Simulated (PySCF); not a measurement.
Isomers of C2H12SSi4, one GFN2-xTB conformer each. Single-point energies are computed at PBE0/pcSseg-1 (PySCF, gas phase, no added dispersion term), electronic only.

Question: Rank them by PBE0/pcSseg-1 energy, lowest first (kcal/mol).
A. `[CH3:1][C@H:2]1[SiH2:3][Si@@H:4]([S:5][SiH3:6])[SiH2:7]1` with Si3–Si4–S5–Si6 45°
B. `[CH2:1]=[CH:2][Si:3]([SiH3:4])([SiH3:5])[S:6][SiH3:7]` with C1–C2–Si3–Si4 115°, C2–Si3–S6–Si7 179°
C. `[CH3:1][SiH2:2][Si@@:3]1([SiH3:4])[SiH2:5][CH2:6][S:7]1` with C1–Si2–Si3–Si4 177°

Answer: A (0.0), C (3.7), B (12.4).

As drawn, the lowest has a four-membered ring, which the highest lacks; the highest has a C=C bond outside aromatic rings, which the lowest lacks. GFN2-xTB itself gives, in the same order: 0.0, 23.9, 8.9. Both levels put the same isomer lowest; measured from each level's own lowest isomer, the values differ by up to 20.2 kcal/mol (C[SiH2][Si@@]1([SiH3])[SiH2]CS1: 23.9 against 3.7).

Q: Which frontier levels, dipoles and rotational constants go with these structures?

A: 
```json
{"SMILES": "C[C@H]1[SiH2][Si@@H](S[SiH3])[SiH2]1", "HOMO (eV, PBE0/pcSseg-1)": "-6.89", "LUMO (eV)": "-1.52", "dipole (D)": "2.02", "A, B, C (MHz)": "1372, 674.6, 632.0"}
{"SMILES": "C[SiH2][Si@@]1([SiH3])[SiH2]CS1", "HOMO (eV, PBE0/pcSseg-1)": "-6.49", "LUMO (eV)": "-1.08", "dipole (D)": "1.92", "A, B, C (MHz)": "954.5, 865.3, 618.5"}
{"SMILES": "C=C[Si]([SiH3])([SiH3])S[SiH3]", "HOMO (eV, PBE0/pcSseg-1)": "-7.04", "LUMO (eV)": "-0.92", "dipole (D)": "0.81", "A, B, C (MHz)": "940.9, 699.9, 695.2"}
```

Q: As an exercise, what shares would exp(−E/RT) give at 1000 K from these electronic energies alone (no entropy, no degeneracies)?

A: RT = 1.987 kcal/mol: C[C@H]1[SiH2][Si@@H](S[SiH3])[SiH2]1 86.5 %, C[SiH2][Si@@]1([SiH3])[SiH2]CS1 13.3 %, C=C[Si]([SiH3])([SiH3])S[SiH3] 0.2 %.

Cost: 3 timed runs behind this (PBE0/pcSseg-1 NMR shielding; inputs of 19 atoms) took 73 to 97 s of wall time each, on one thread of Arm Neoverse N1. The hosts were shared with other jobs.
